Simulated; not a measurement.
C5H8O2 can be A, `C=CC(=O)OCC`, or B, `C=C(CC)C(=O)O`.

Isolated molecules relaxed with PBE0-D4/def2-TZVP; ΔE leaves out vibrations. CBS: MP2 limit from def2 TZ/QZ plus the TZ coupled-cluster correction, frozen cores. DFT in def2-TZVPP. B3LYP here is the variant with VWN-RPA as its local correlation; programs differ in this. Each species was taken in one conformer, which may not be the lowest.

(1) Which is lower in electronic energy at CCSD(T)/CBS, and by how much? (An estimate is asked.)

(2) Give E(B) − E(A) in kcal/mol with CCSD/def2-TZVPP, CCSD(T)/def2-TZVPP, B2PLYP, r2SCAN-D4, B3LYP-D4, HF/def2-TZVPP, PBE0-D4. (Estimate.)

Largest T1 diagnostic: 0.014.

Answers

(1) Computed: B, by 10.5 kcal/mol.

(2) The calculation gave: CCSD/def2-TZVPP -10.0, CCSD(T)/def2-TZVPP -10.2, B2PLYP -9.1, r2SCAN-D4 -9.7, B3LYP-D4 -9.0, HF/def2-TZVPP -7.3, PBE0-D4 -10.7. None reverses the order clearly.

In def2-TZVPP, CCSD(T) changes the Hartree–Fock value by −2.9 kcal/mol (the triples alone add −0.1 kcal/mol) and MP2 changes it by −4.6 kcal/mol. The D4 term adds −1.0 kcal/mol with B3LYP and −0.6 kcal/mol with PBE0; it sums over pairs of atoms, weighted by their polarisabilities, and B3LYP, whose exchange is more repulsive, gets the larger term.

Wall-clock times of runs on species here (15 atoms): PBE0-D4/def2-TZVPP single point (2 runs), 2.4 to 3 s each; r2SCAN-D4/def2-TZVPP single point (2 runs), 4 to 4.9 s each; CCSD(T)/def2-TZVPP single point (2 runs), 8.5 to 14 s each; PBE0-D4/def2-TZVP vibrational analysis, 2.2 min. They ran on one NVIDIA H100 GPU, with 2 threads of AMD EPYC 7R13. The hosts and some GPUs were shared, and the program was a development build.
